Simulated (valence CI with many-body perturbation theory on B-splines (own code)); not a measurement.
Results of a calculation; reference values are marked as such.
**Ladder of approximations for Rg XCIX**

Level of theory: valence CI with perturbative core correlation (CI+MBPT): three valence electrons over a frozen Dirac-Fock core [Ne], a basis of 11 s, 11 p, 9 d, 7 f, 5 g, 2 h, 1 i functions for each j, with the one-electron correlation potential Σ1 (screened to all orders), the two-electron term Σ2, the three-electron term Σ3, Breit, model QED; selected single and double excitations, second order for the rest (own B-spline code, finite nucleus).

The last digits are not significant, and no measured levels were compared; by estimate large intervals hold to a few tenths of a per cent, small ones and those within an open d or f shell to about a per cent. The start configuration was taken from a lighter ion of the sequence.

Each rung adds one term. CI alone is the Dirac-Coulomb CI over the frozen core; QED comes last and gives the full result, which names the levels. Energies are above (3s^2 3p1/2) J=1/2 on the same rung, in eV.

Levels are named by their leading jj configuration (3d3/2^4 stands for four electrons in 3d with j = 3/2), which in mixed levels can hold well under half, so a name can repeat and another be missing. Letters in brackets count levels of one name in rising energy.

| Level | CI alone | Σ1 | Σ2 | Σ3 | Breit | QED | Full |
| --- | --- | --- | --- | --- | --- | --- | --- |
| (3s 3p1/2^2) J=1/2 | 322.8 | -0.52 | -0.20 | +0.03 | +21.89 | -18.45 | 325.5 |
| (3s^2 3p3/2) J=3/2 | 2906.9 | +0.74 | +0.34 | -0.01 | -31.51 | -0.62 | 2875.8 |
| (3s 3p1/2 3p3/2) J=3/2 [a] | 3172.4 | +0.23 | +0.57 | +0.04 | -11.15 | -18.61 | 3143.5 |
| (3s 3p1/2 3p3/2) J=5/2 | 3207.9 | +0.23 | +0.31 | +0.03 | -14.22 | -18.85 | 3175.4 |
| (3s 3p1/2 3p3/2) J=3/2 [b] | 3231.9 | +0.25 | +0.19 | 0.00 | -18.85 | -14.61 | 3198.9 |
| (3s 3p1/2 3p3/2) J=1/2 | 3256.4 | +0.23 | -0.24 | 0.00 | -10.85 | -18.89 | 3226.6 |
| (3s^2 3d3/2) J=3/2 | 3319.6 | +0.29 | -0.62 | -0.07 | -25.20 | -11.47 | 3282.6 |
| (3s 3p1/2 3d3/2) J=3/2 [a] | 3527.4 | -0.21 | +0.36 | 0.00 | -9.48 | -25.82 | 3492.2 |
| (3s 3p1/2 3d3/2) J=5/2 | 3567.0 | -0.20 | +0.09 | -0.04 | -14.37 | -25.16 | 3527.3 |
| (3p1/2^2 3p3/2) J=3/2 | 3562.4 | -0.25 | -0.16 | +0.01 | +1.79 | -32.45 | 3531.4 |
| (3s 3p1/2 3d3/2) J=1/2 | 3615.8 | -0.20 | -0.51 | -0.07 | -10.20 | -25.16 | 3579.7 |
| (3s 3p1/2 3d3/2) J=3/2 [b] | 3640.9 | -0.22 | -0.75 | -0.09 | -5.07 | -29.11 | 3605.7 |
| (3s^2 3d5/2) J=5/2 | 3828.2 | +0.76 | -0.16 | -0.08 | -41.62 | -5.84 | 3781.2 |
| (3p1/2^2 3d3/2) J=3/2 | 3917.3 | -0.71 | -0.40 | -0.04 | +10.96 | -43.39 | 3883.7 |
| (3s 3p1/2 3d5/2) J=5/2 [a] | 4099.1 | +0.25 | +0.02 | -0.07 | -20.42 | -24.08 | 4054.8 |
| (3s 3p1/2 3d5/2) J=7/2 | 4131.0 | +0.25 | -0.18 | -0.07 | -24.76 | -24.08 | 4082.1 |
| (3s 3p1/2 3d5/2) J=5/2 [b] | 4147.0 | +0.25 | -0.16 | -0.13 | -22.31 | -24.10 | 4100.6 |
| (3s 3p1/2 3d5/2) J=3/2 | 4148.7 | +0.24 | -0.32 | -0.08 | -19.82 | -24.19 | 4104.5 |
| (3p1/2^2 3d5/2) J=5/2 | 4483.9 | -0.27 | -0.68 | -0.08 | +0.36 | -42.36 | 4440.8 |

The middle columns are the shifts that each term adds.

Problem. How does the ionisation energy move along the ladder, and which term matters most?

Solution. CI alone 19167, + Σ1 19169, + Σ2 19169, + Σ3 19169, + Breit 19118, + QED 19112 eV. The largest step is Breit, -51 eV.

Time and hardware: the calculation behind this took 1.8 min of wall time on one thread of Arm Neoverse V1. The host was shared, so the time is rough.
